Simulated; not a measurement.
Results of a calculation; reference values are marked as such.
All-electron atom: Rg in [Rn] 5f14 6d10 7s1 (a chosen configuration; the ground configuration is not known). Code: a radial shooting solver on a logarithmic mesh with Libxc functionals. Model: Dirac Kohn-Sham, PBE, spin-unpolarised, spherical densities, finite nucleus; Fermi nuclear charge, rms radius 6.05 fm (estimated from 0.836 A^(1/3) + 0.57 fm).

X-ray form factor f0, the Fourier transform of the density (f0(0) = 111):

sin(theta)/lambda (1/angstrom),f0 (electrons)
0.05,109.593
0.1,105.854
0.15,100.804
0.2,95.334
0.25,89.962
0.3,84.908
0.4,75.931
0.5,68.336
0.6,61.887
0.8,51.691
1,44.221
1.25,37.478
1.5,32.434
2,24.642

Time and hardware: the calculation behind this took 0.2 s of wall time on one thread of Arm Neoverse V2. The host was shared with other jobs, which can slow a run.
